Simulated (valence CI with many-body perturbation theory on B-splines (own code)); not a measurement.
# E1 line list for Mt LXXVIII

Calculated by relativistic CI+MBPT: four valence electrons over a frozen Dirac-Fock core [Ar] 3d10, radial functions for each j: 11 s, 11 p, 9 d, 7 f, 5 g, 2 h, 1 i, with the one-electron correlation potential Σ1, the two-electron term Σ2, the three-electron term Σ3, Breit, model QED; selected CI, second order for the rest (own B-spline code, finite nucleus).

No measured spectrum was set against this ion. As an estimate, large intervals hold to a few tenths of a per cent, small ones and those within an open d or f shell to about a per cent.

Lines 201 to 250 of 254 in falling wavelength, among levels below 2354.7 eV, chosen from the strongest by gf and those to the six lowest levels. Wavelengths and rates use the calculated energies. Electric multipoles are in the length gauge, E1 and E2 with the static RPA response of the core. Weak lines are less certain than strong ones. Lines between different terms over intervals too small for the method are left out, as are lines whose strength nearly cancels. The highest levels of a list are the least certain.

Levels are named by their leading jj configuration (3d3/2^4 stands for four electrons in 3d with j = 3/2), which in mixed levels can hold well under half, so a name can repeat and another be missing. Letters in brackets count levels of one name in rising energy.

| λ vac (Å) | Upper | Lower | A (s⁻¹) | S (a.u.) |
| --- | --- | --- | --- | --- |
| 11.07 | (4s^2 4p3/2 4d3/2) J=0 | (4s^2 4p1/2 4p3/2) J=1 | 3.11e+13 | 2.09e-02 |
| 11.07 | (4s^2 4p3/2 4d3/2) J=1 | (4s^2 4p1/2 4p3/2) J=1 | 2.88e+13 | 5.79e-02 |
| 11.06 | (4s 4p1/2 4p3/2 4d3/2) J=0 [b] | (4s 4p1/2^2 4p3/2) J=1 | 3.23e+13 | 2.16e-02 |
| 11.05 | (4s^2 4p1/2 4d3/2) J=1 | (4s^2 4p1/2^2) J=0 | 4.38e+13 | 8.75e-02 |
| 10.94 | (4s^2 4d3/2^2) J=2 | (4s^2 4p1/2 4d3/2) J=2 | 2.90e+13 | 9.36e-02 |
| 10.88 | (4s 4p1/2 4p3/2 4d3/2) J=1 [d] | (4s 4p1/2^2 4p3/2) J=2 | 2.53e+11 | 4.83e-04 |
| 10.86 | (4s 4p1/2 4p3/2 4d3/2) J=2 [d] | (4s 4p1/2^2 4p3/2) J=2 | 1.75e+12 | 5.53e-03 |
| 10.71 | (4s 4p1/2 4p3/2 4d5/2) J=2 [a] | (4s^2 4p1/2 4d3/2) J=2 | 4.19e+10 | 1.27e-04 |
| 10.62 | (4s 4p1/2 4p3/2 4d5/2) J=3 [a] | (4s^2 4p1/2 4d3/2) J=2 | 3.36e+08 | 1.39e-06 |
| 10.56 | (4s 4p1/2 4p3/2 4d5/2) J=3 [b] | (4s^2 4p1/2 4d3/2) J=2 | 1.43e+09 | 5.80e-06 |
| 10.54 | (4s 4p1/2 4p3/2 4d5/2) J=1 [a] | (4s^2 4p1/2 4d3/2) J=2 | 7.42e+10 | 1.29e-04 |
| 10.50 | (4s 4p1/2 4p3/2 4d5/2) J=2 [b] | (4s^2 4p1/2 4d3/2) J=2 | 4.06e+11 | 1.16e-03 |
| 10.46 | (4s 4p1/2 4p3/2 4d5/2) J=3 [c] | (4s^2 4p1/2 4d3/2) J=2 | 2.33e+09 | 9.21e-06 |
| 10.41 | (4s^2 4d3/2^2) J=2 | (4s 4p1/2^2 4p3/2) J=1 | 1.55e+10 | 4.33e-05 |
| 10.41 | (4s 4p1/2 4p3/2 4d5/2) J=1 [b] | (4s^2 4p1/2 4d3/2) J=2 | 3.38e+09 | 5.65e-06 |
| 10.32 | (4s 4p1/2 4p3/2 4d5/2) J=1 [c] | (4s^2 4p1/2 4d3/2) J=2 | 1.53e+10 | 2.49e-05 |
| 10.30 | (4s 4p1/2 4p3/2 4d5/2) J=2 [c] | (4s^2 4p1/2 4d3/2) J=2 | 5.40e+09 | 1.46e-05 |
| 10.28 | (4s 4p1/2 4p3/2 4d5/2) J=3 [d] | (4s^2 4p1/2 4d3/2) J=2 | 5.67e+09 | 2.13e-05 |
| 10.27 | (4s^2 4d3/2^2) J=0 | (4s 4p1/2^2 4p3/2) J=1 | 2.87e+09 | 1.54e-06 |
| 10.26 | (4s 4p1/2 4p3/2 4d5/2) J=2 [d] | (4s^2 4p1/2 4d3/2) J=2 | 9.47e+08 | 2.52e-06 |
| 10.21 | (4s^2 4d3/2^2) J=2 | (4s 4p1/2^2 4p3/2) J=2 | 1.84e+09 | 4.84e-06 |
| 10.20 | (4s 4p1/2 4p3/2 4d5/2) J=2 [a] | (4s 4p1/2^2 4p3/2) J=1 | 1.83e+10 | 4.81e-05 |
| 10.05 | (4s 4p1/2 4p3/2 4d5/2) J=1 [a] | (4s 4p1/2^2 4p3/2) J=1 | 3.88e+11 | 5.83e-04 |
| 10.01 | (4s 4p1/2 4p3/2 4d5/2) J=2 [b] | (4s 4p1/2^2 4p3/2) J=1 | 2.53e+11 | 6.28e-04 |
| 10.01 | (4s 4p1/2 4p3/2 4d5/2) J=2 [a] | (4s 4p1/2^2 4p3/2) J=2 | 1.40e+11 | 3.46e-04 |
| 9.934 | (4s 4p1/2 4p3/2 4d5/2) J=3 [a] | (4s 4p1/2^2 4p3/2) J=2 | 2.48e+11 | 8.41e-04 |
| 9.931 | (4s 4p1/2 4p3/2 4d5/2) J=1 [b] | (4s 4p1/2^2 4p3/2) J=1 | 8.31e+10 | 1.21e-04 |
| 9.911 | (4s^2 4p3/2 4d5/2) J=2 | (4s^2 4p1/2 4p3/2) J=2 | 4.54e+10 | 1.09e-04 |
| 9.876 | (4s 4p1/2 4p3/2 4d5/2) J=3 [b] | (4s 4p1/2^2 4p3/2) J=2 | 9.10e+10 | 3.03e-04 |
| 9.860 | (4s 4p1/2 4p3/2 4d5/2) J=1 [a] | (4s 4p1/2^2 4p3/2) J=2 | 8.70e+09 | 1.24e-05 |
| 9.857 | (4s^2 4p3/2 4d5/2) J=2 | (4s^2 4p1/2 4p3/2) J=1 | 1.10e+10 | 2.59e-05 |
| 9.847 | (4s 4p1/2 4p3/2 4d5/2) J=1 [c] | (4s 4p1/2^2 4p3/2) J=1 | 9.06e+09 | 1.28e-05 |
| 9.844 | (4s 4p1/2 4p3/2 4d5/2) J=0 | (4s 4p1/2^2 4p3/2) J=1 | 1.37e+12 | 6.46e-04 |
| 9.830 | (4s 4p1/2 4p3/2 4d5/2) J=2 [c] | (4s 4p1/2^2 4p3/2) J=1 | 4.28e+09 | 1.00e-05 |
| 9.826 | (4s 4p1/2 4p3/2 4d5/2) J=2 [b] | (4s 4p1/2^2 4p3/2) J=2 | 2.08e+11 | 4.88e-04 |
| 9.794 | (4s 4p1/2 4p3/2 4d5/2) J=2 [d] | (4s 4p1/2^2 4p3/2) J=1 | 1.62e+11 | 3.76e-04 |
| 9.787 | (4s 4p1/2 4p3/2 4d5/2) J=3 [c] | (4s 4p1/2^2 4p3/2) J=2 | 2.83e+11 | 9.17e-04 |
| 9.766 | (4s^2 4p3/2 4d5/2) J=3 | (4s^2 4p1/2 4p3/2) J=2 | 8.99e+09 | 2.89e-05 |
| 9.746 | (4s 4p1/2 4p3/2 4d5/2) J=1 [b] | (4s 4p1/2^2 4p3/2) J=2 | 1.55e+11 | 2.12e-04 |
| 9.718 | (4s^2 4p3/2 4d5/2) J=1 | (4s^2 4p1/2 4p3/2) J=2 | 1.17e+11 | 1.59e-04 |
| 9.667 | (4s^2 4p3/2 4d5/2) J=1 | (4s^2 4p1/2 4p3/2) J=1 | 2.05e+10 | 2.74e-05 |
| 9.666 | (4s 4p1/2 4p3/2 4d5/2) J=1 [c] | (4s 4p1/2^2 4p3/2) J=2 | 1.79e+10 | 2.39e-05 |
| 9.649 | (4s 4p1/2 4p3/2 4d5/2) J=2 [c] | (4s 4p1/2^2 4p3/2) J=2 | 1.27e+10 | 2.82e-05 |
| 9.636 | (4s 4p1/2 4p3/2 4d5/2) J=3 [d] | (4s 4p1/2^2 4p3/2) J=2 | 6.19e+10 | 1.91e-04 |
| 9.614 | (4s 4p1/2 4p3/2 4d5/2) J=2 [d] | (4s 4p1/2^2 4p3/2) J=2 | 2.51e+11 | 5.50e-04 |
| 8.236 | (4p1/2^2 4p3/2 4d3/2) J=2 | (4s^2 4p1/2 4p3/2) J=2 | 4.13e+09 | 5.69e-06 |
| 8.199 | (4p1/2^2 4p3/2 4d3/2) J=2 | (4s^2 4p1/2 4p3/2) J=1 | 8.56e+09 | 1.16e-05 |
| 8.177 | (4p1/2^2 4p3/2 4d3/2) J=1 | (4s^2 4p1/2 4p3/2) J=2 | 1.58e+09 | 1.28e-06 |
| 8.169 | (4p1/2^2 4p3/2 4d3/2) J=3 | (4s^2 4p1/2 4p3/2) J=2 | 1.27e+10 | 2.39e-05 |
| 8.166 | (4p1/2^2 4p3/2 4d3/2) J=0 | (4s^2 4p1/2 4p3/2) J=1 | 1.15e+10 | 3.10e-06 |

Cost: the calculation behind this took 3.5 min (wall time) on one thread of Arm Neoverse V1. The host was shared, so the time is rough.
